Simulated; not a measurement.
Reactions of `CCB(S)Br`.

Program: an electronic-structure code. Geometries: PBE0-D4/def2-TZVP. ΔE: electronic, gas phase. CBS: MP2 limit from def2 TZ/QZ plus the TZ coupled-cluster correction, frozen cores. This one scheme is used for every species. Functionals use def2-TZVPP. Triplets are unrestricted, without spin–orbit coupling. For Br, Se outer-core shells are correlated without core-valence functions, which leaves a few kJ/mol of doubt a bond. Scalar relativity is left out up to krypton. Each species was taken in one conformer, which may not be the lowest.

```json
{"reaction": "`CCB(S)Br` + NH₃ → `NB(S)Br` + `CC`", "HF/CBS(def2) (kcal/mol)": "-29.1", "ωB97X-V (kcal/mol)": "-25.9", "PBE0-D4 (kcal/mol)": "-25.4", "PBE-D4 (kcal/mol)": "-24.8"}
{"reaction": "`CCB(S)Br` + `CBCO` → `CBCOC` + `CB(S)Br`", "HF/CBS(def2) (kcal/mol)": "3.2", "ωB97X-V (kcal/mol)": "4.9", "PBE0-D4 (kcal/mol)": "5.9", "PBE-D4 (kcal/mol)": "5.5"}
{"reaction": "`CCB(S)Br` + H₂O → `CCB(O)S` + HBr", "HF/CBS(def2) (kcal/mol)": "-14.2", "ωB97X-V (kcal/mol)": "-11.2", "PBE0-D4 (kcal/mol)": "-9.4", "PBE-D4 (kcal/mol)": "-9.2"}
{"reaction": "`CCB(S)Br` + `O[SiH3]` → `CCB(S)O[SiH3]` + HBr", "HF/CBS(def2) (kcal/mol)": "-14.0", "ωB97X-V (kcal/mol)": "-10.9", "PBE0-D4 (kcal/mol)": "-9.6", "PBE-D4 (kcal/mol)": "-8.9"}
{"reaction": "`CCB(S)Br` + H₂O → `CCB(O)Br` + H₂S", "HF/CBS(def2) (kcal/mol)": "-17.8", "ωB97X-V (kcal/mol)": "-13.7", "PBE0-D4 (kcal/mol)": "-11.5", "PBE-D4 (kcal/mol)": "-10.9"}
{"reaction": "`CCB(S)Br` → `[CH2]` (triplet) + `CB(S)Br`", "HF/CBS(def2) (kcal/mol)": "66.2", "ωB97X-V (kcal/mol)": "104.4", "PBE0-D4 (kcal/mol)": "101.3", "PBE-D4 (kcal/mol)": "103.2"}
{"reaction": "`CCB(S)Br` + `S[SiH2][SeH]` → `CS[SiH2][SeH]` + `CB(S)Br`", "HF/CBS(def2) (kcal/mol)": "0.8", "ωB97X-V (kcal/mol)": "0.1", "PBE0-D4 (kcal/mol)": "-0.4", "PBE-D4 (kcal/mol)": "-1.0"}
{"reaction": "`CCB(S)Br` + CH₃OH → `COB(S)Br` + `CC`", "HF/CBS(def2) (kcal/mol)": "-32.3", "ωB97X-V (kcal/mol)": "-29.6", "PBE0-D4 (kcal/mol)": "-28.4", "PBE-D4 (kcal/mol)": "-28.3"}
{"reaction": "`CCB(S)Br` + H₂ → `CB(S)Br` + CH₄", "HF/CBS(def2) (kcal/mol)": "-23.3", "ωB97X-V (kcal/mol)": "-18.6", "PBE0-D4 (kcal/mol)": "-18.7", "PBE-D4 (kcal/mol)": "-18.1"}
{"reaction": "`CCB(S)Br` + H₂S → `SB(S)Br` + `CC`", "HF/CBS(def2) (kcal/mol)": "-14.3", "ωB97X-V (kcal/mol)": "-14.5", "PBE0-D4 (kcal/mol)": "-15.6", "PBE-D4 (kcal/mol)": "-16.1"}
```

Give the CCSD(T)/CBS values in the same order. (Best estimate.)

Computed: -24.3, 6.6, -8.4, -9.5, -11.6, 102.3, 0.3, -28.6, -18.0, -14.3 kcal/mol.

Largest T1 diagnostic: 0.012, for `CCB(S)O[SiH3]`.

Wall times of runs on species here (2 to 15 atoms): PBE0-D4/def2-TZVPP single point (22 runs), 0.05 to 5.5 s each on 2 to 4 threads, plus one NVIDIA H100 GPU for one of the runs; wB97X-V/def2-TZVPP single point (22 runs), 0.15 to 12 s each on 2 to 4 threads, plus one NVIDIA H100 GPU for one of the runs; CCSD(T)/def2-TZVPP single point (22 runs), 0.1 s to 5.6 min each on 2 to 4 threads, plus one NVIDIA H100 GPU for 3 of the runs; PBE0-D4/def2-TZVP vibrational analysis (18 runs), 0.15 s to 3.9 min each on 2 to 4 threads, plus one NVIDIA H100 GPU for one of the runs. They ran on various AMD EPYC and Arm Neoverse processors (where recorded). Some hosts and some GPUs were shared, and the program was a development build.
